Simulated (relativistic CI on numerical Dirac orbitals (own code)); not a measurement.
**Th I: q coefficients and field-shift factors**

These numbers are calculated, not measured: Dirac-Coulomb-Breit CI, separate exchange-only KLI orbitals for each configuration, valence Slater integrals scaled by 0.85, P86 correlation energy added to each configuration, derivatives by finite differences, QED left out (own radial code, finite nucleus).

Configurations in the expansion (outside the closed core [Rn]): 6d²7s², 6d³7s, 6d7s²5f, 6d7s²7p, 6d²7s7p, 6d⁴, 6d7s5f7p, 7s5f²7p, 7s5f7p², 6d5f7p², 7s²5f7p. Double excitations out of closed p, d and f shells are left out; levels of such configurations are missing from the list, as are those of other unlisted configurations, and high levels can miss mixing partners.

With x = (α/α₀)² − 1 an excitation energy changes as ω = ω₀ + qx; K = 2q/ω₀ is the relative enhancement. Terms are leading LS components, so labels can repeat. The field-shift factor is F = δν/δ⟨r²⟩ for the transition from the lowest level.

Lowest level 6d²7s² ³F2.

```tsv
Level	ω₀ (cm⁻¹)	q (cm⁻¹)	F (GHz/fm²)
6d²7s² ³F3	1952.9	738.6	2.73
6d²7s² ³P0	2156.6	4347	-7.47
6d²7s² ³P1	2781.9	4663	-6.81
6d²7s² ³P2	3071.0	4066	-5.43
6d²7s² ³F4	3724.2	1349	4.28
6d³7s ⁵F1	4897.3	19830	-51.2
6d³7s ⁵F2	5391.3	19890	-50.4
6d²7s² ¹D2	6106.5	3796	-0.539
6d³7s ⁵F3	6111.3	20110	-49.4
6d³7s ⁵F4	6999.1	19880	-47.3
6d²7s² ¹G4	7494.0	2863	-1.2
6d³7s ⁵F5	8008.3	20650	-47.4
6d²7s7p ⁵G°2	8628.4	-6667	-14.1
6d7s²5f ³F°2	10360.0	17890	-31.3
6d7s²5f ³H°4	10530.0	36740	-44.7
6d²7s7p ⁵G°3	10782.5	4360	-33.9
6d³7s ⁵P1	11339.9	19380	-47.8
6d³7s ⁵P2	11747.4	19270	-46.8
6d7s²5f ³F°2	12205.7	12350	-27.2
6d³7s ⁵P3	12569.0	20080	-46.9
6d7s²5f ¹G°4	12653.0	36860	-41.3
6d7s²7p ³D°1	12656.6	-4088	-4.2
6d7s²5f ³F°3	12930.3	27570	-31.9
```

For a near-neutral ion this model can misplace configurations by up to about 10,000 cm⁻¹ (more where the count of f electrons changes) and terms by 10 to 25 % of their spread. Rates follow the energies as ν³ (E1, M1) or ν⁵ (E2), so they and the lifetimes can be off by large factors. The fine structure of a lone outer electron comes out too small, for d and f at times inverted, and misplaced configurations move strength between like terms.

Question: Which transition from the lowest level has the largest |K|?

Answer: 6d³7s ⁵F1 at 4897.3 cm⁻¹, K = 8.1.
